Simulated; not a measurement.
The numbers below are computed, except where a source is named.
These are the eigenvalues of the occupied orbitals of an atom or ion with whole-number occupations (eV). Level of theory: non-relativistic Kohn-Sham, LB94 model potential, spin-polarised, spherical densities, point nucleus (a radial shooting solver on a logarithmic mesh with Libxc functionals).

orbital  eigenvalue
1s up     -106415.6
1s down   -106415.5
2s up     -21322.05
2s down   -21320.70
2p up     -20767.00
2p down   -20764.55
3s up     -7771.392
3s down   -7771.145
3p up     -7507.474
3p down   -7506.712
3d up     -7024.611
3d down   -7023.724
4s up     -3914.923
4s down   -3909.551
4p up     -3795.272
4p down   -3790.547

Which element is it, and in what charge state? The configuration may be excited. Open shells, if any, are filled with parallel spins first.

Answer. Z = 93, neptunium, charge +59: Np59+ in [Ar] 3d10 4s2 4p4. The list shows which subshells hold electrons but not how many an open one holds; the 1s level, -3910.7 hartree, gives Z - s = 88.4 by -(Z - s)^2/2, which with screening narrows Z to a few neighbours, and the depths of the outer levels then fix element, charge and occupations together.

The run behind this took 0.25 s of wall time on one thread (processor not recorded).
